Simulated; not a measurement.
Results of a calculation; reference values are marked as such.
Species: Bk2+. Configuration: [Rn] 5f7 7s2 (not the ground configuration).

Level of theory: scalar-relativistic Kohn-Sham, LDA (Slater exchange, Perdew-Zunger correlation), spin-polarised, spherical densities, finite nucleus; open shells are filled with parallel spins first (spin-orbit coupling, left out, can overturn this in heavy ions); Fermi nuclear charge, rms radius 5.82 fm (estimated from 0.836 A^(1/3) + 0.57 fm) (a radial shooting solver on a logarithmic mesh with Libxc functionals).

Energy parts (eV):
part                       energy
total                  -871626.80
kinetic                1047873.98
electron-nucleus      -2225391.63
Hartree                 319594.11
exchange-correlation    -13703.26

Orbitals (lengths in bohr, moments of r in powers of bohr; <r^-3> diverges for s and p1/2; r(max) is where P^2 peaks):
| orbital | occ. | eigenvalue (eV) | r(max) | <r> | <r^4> | <r^-3> |
|---|---|---|---|---|---|---|
| 1s up | 1 | -131990.1 | 0.007367 | 0.01261 | 1.474e-07 | - |
| 1s down | 1 | -131990.1 | 0.007367 | 0.01261 | 1.474e-07 | - |
| 2s up | 1 | -25218.16 | 0.04447 | 0.05288 | 0.00001964 | - |
| 2s down | 1 | -25218.10 | 0.04447 | 0.05288 | 0.00001964 | - |
| 2p up | 3 | -20564.27 | 0.03858 | 0.05001 | 0.00001888 | 59640 |
| 2p down | 3 | -20564.22 | 0.03858 | 0.05001 | 0.00001888 | 59640 |
| 3s up | 1 | -6495.806 | 0.1263 | 0.1366 | 0.0006908 | - |
| 3s down | 1 | -6494.899 | 0.1263 | 0.1366 | 0.0006907 | - |
| 3p up | 3 | -5219.668 | 0.1304 | 0.1420 | 0.0008579 | 14770 |
| 3p down | 3 | -5218.723 | 0.1304 | 0.1420 | 0.0008578 | 14770 |
| 3d up | 5 | -4197.116 | 0.1068 | 0.1295 | 0.0006670 | 1561 |
| 3d down | 5 | -4196.348 | 0.1068 | 0.1295 | 0.0006669 | 1561 |
| 4s up | 1 | -1725.065 | 0.2804 | 0.2941 | 0.01359 | - |
| 4s down | 1 | -1724.397 | 0.2804 | 0.2941 | 0.01358 | - |
| 4p up | 3 | -1308.841 | 0.3022 | 0.3190 | 0.01938 | 3997 |
| 4p down | 3 | -1308.221 | 0.3023 | 0.3190 | 0.01937 | 3996 |
| 4d up | 5 | -920.1393 | 0.3048 | 0.3300 | 0.02396 | 389.0 |
| 4d down | 5 | -919.4563 | 0.3048 | 0.3299 | 0.02391 | 389.0 |
| 4f up | 7 | -519.4596 | 0.2616 | 0.3215 | 0.02532 | 88.91 |
| 4f down | 7 | -518.5081 | 0.2617 | 0.3214 | 0.02521 | 88.93 |
| 5s up | 1 | -414.5668 | 0.5742 | 0.6011 | 0.2277 | - |
| 5s down | 1 | -411.6839 | 0.5734 | 0.5998 | 0.2257 | - |
| 5p up | 3 | -282.1328 | 0.6408 | 0.6791 | 0.3806 | 1009 |
| 5p down | 3 | -278.5741 | 0.6395 | 0.6774 | 0.3772 | 1018 |
| 5d up | 5 | -151.0168 | 0.7173 | 0.7861 | 0.7351 | 82.08 |
| 5d down | 5 | -146.9375 | 0.7152 | 0.7845 | 0.7328 | 82.82 |
| 5f up | 7 | -31.1558 | 0.8832 | 1.116 | 4.243 | 10.12 |
| 5f down | 0 | -27.2195 | 0.8827 | 1.142 | 5.000 | 9.864 |
| 6s up | 1 | -80.9078 | 1.196 | 1.294 | 4.956 | - |
| 6s down | 1 | -77.3470 | 1.201 | 1.307 | 5.191 | - |
| 6p up | 3 | -47.8672 | 1.427 | 1.587 | 11.68 | 175.5 |
| 6p down | 3 | -45.2903 | 1.442 | 1.616 | 12.70 | 165.7 |
| 6d up | 0 | -19.0247 | 1.953 | 2.327 | 60.91 | 7.987 |
| 6d down | 0 | -17.9175 | 2.015 | 2.416 | 71.19 | 7.047 |
| 6f up | 0 | -5.1815 | 4.659 | 5.453 | 1817 | 0.2393 |
| 6f down | 0 | -5.1129 | 4.762 | 5.558 | 1941 | 0.2499 |
| 7s up | 1 | -19.1101 | 2.781 | 3.053 | 151.8 | - |
| 7s down | 1 | -18.6042 | 2.836 | 3.111 | 163.5 | - |
| 7p up | 0 | -12.5642 | 3.554 | 3.882 | 397.1 | 26.55 |
| 7p down | 0 | -12.2790 | 3.628 | 3.952 | 426.1 | 25.66 |

The highest occupied level is 7s down at -18.604 eV. The configuration is held as typed, so some empty levels lie below it. Summed over all electrons, <r^2> = 67.68 bohr^2, which gives a Langevin (diamagnetic) susceptibility term of -53.6 x 10^-6 cm^3/mol. The density falls to 0.001 e/bohr^3 at r = 4.48 bohr. Spin moment in Bohr magnetons: 7. The electron density at the nucleus is 1.05e+07 e/bohr^3 (large components only).

Cost: the calculation behind this needed 0.46 s of wall time on one thread (processor not recorded).
